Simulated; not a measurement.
CH2AlN2, SMILES `[C-]#[N+][Al-][NH2]` (charge -1, multiplicity 3).

Z-matrix (Å, degrees):
```
Al
N 1 1.8440
H 2 1.0098 1 118.45
H 2 1.0098 3 108.42 1 138.71
N 1 1.8768 2 115.03 3 -112.71
C 5 1.1714 2 150.74 3 -91.93
```
Charge -1, spin multiplicity 3.

Problem. Give the natural occupations of the active orbitals, the CASSCF energy and the corrected energy for the program with frozen-core SC-NEVPT2@CASSCF(6e,6o)/aug-cc-pVTZ // PBE0-D3(BJ)/def2-TZVPD.

Solution. 
```
Property                                          Value
-------------------  ----------------------------------
natural occupations  1.95, 1.95, 1.00, 1.00, 0.05, 0.05
CASSCF energy                              -390.0095 Ha
corrected energy                           -390.5416 Ha
```
